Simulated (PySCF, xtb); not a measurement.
Ga(F)(Cl)2(OH2) (Cl₂FGaH₂O), SMILES O.[F][Ga]([Cl])[Cl] (of its parts, which are bonded in the computed structure), neutral, multiplicity 1.

Harmonic wavenumbers (cm⁻¹) from xtb 6.7.1 with GFN2-xTB at its own minimum, in rising order: 68, 82, 87, 103, 120, 161, 231, 328, 365, 403, 418, 437, 1429, 3480, 3506.

Question: What does PBE-D3(BJ)/def2-SVP run with PySCF 2.14.0 give at its own minimum? (An estimate is asked for; the answer gives what the named calculation found.)

Answer: 90, 107, 118, 161, 176, 290, 336, 375, 441, 595, 637, 695, 1560, 3580, 3682. Paired by order, the mean absolute difference is 108 cm⁻¹ and the zero-point energies are 16.0 and 18.4 kcal/mol.
